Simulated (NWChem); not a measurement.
```
      SMILES  formula  geometry optimised at
-  ---------  -------  ---------------------
A  [BeH][O]C   CH4BeO    PBE-D3(BJ)/def2-SVP
B    OCB(F)F  CH3BF2O          PBE0/def2-SVP
C  C#C/C=N/C    C4H5N          PBE0/def2-SVP
D   [Se](N)F   NH2SeF          PBE0/def2-SVP
```

### Question
Rank by lowest singlet excitation energy, lowest first, as NWChem gives it at PBE/6-31G*, TDA. Flexible species stand in one conformer each, which need not be the lowest.

### Answer
D (3.82 eV), C (4.25 eV), B (5.57 eV), A (7.00 eV)
